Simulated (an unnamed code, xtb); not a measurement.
One start relaxed at several levels (xtb for GFN2-xTB, else the unnamed code in def2-TZVP with def2 ECPs; the unnamed code runs restricted): W(O)F4 (intended: SMILES [O]=[W]([F])([F])([F])[F]), every atom displaced at random, sigma 0.30 A.

```xyz
6

W     -0.1618     0.0012    -0.1311
O      1.1644     1.9077    -0.2021
F     -1.0375    -1.2718     0.8109
F     -1.2102     1.1571     1.2161
F     -0.4993    -0.7237    -2.0324
F      1.7444    -1.0707     0.3388
```
Charge 0, spin multiplicity 1.

Bonds are judged by distance (1.2 times the sum of covalent radii, 1.32 for bridging hydrogen, 1.5 where pieces are held stiffly; atoms across a flat four-ring of two O, N, S or halogen bridges, and doubly bridged s-block atoms, are not joined).

```csv
level,first stationary point,lowering from it (kcal/mol),final structure,point group,F–W bonds (Å),O–W bonds (Å),lowest mode (cm⁻¹),"rough cost (core-s, shared machine)"
GFN2-xTB,minimum,0.0,same bonds,C4v,1.853,1.672,99,-
PBE,minimum,0.0,same bonds,C4v,1.869,1.695,96,200
PBE0,minimum,0.0,same bonds,C4v,(withheld),(withheld),(withheld),400
```

Question: Estimate the withheld PBE0 entries.

Answer: 
- PBE0, F–W bonds (Å): 1.848
- PBE0, O–W bonds (Å): 1.671
- PBE0, lowest mode (cm⁻¹): 100

Spin–orbit coupling is left out, which matters for heavy atoms.
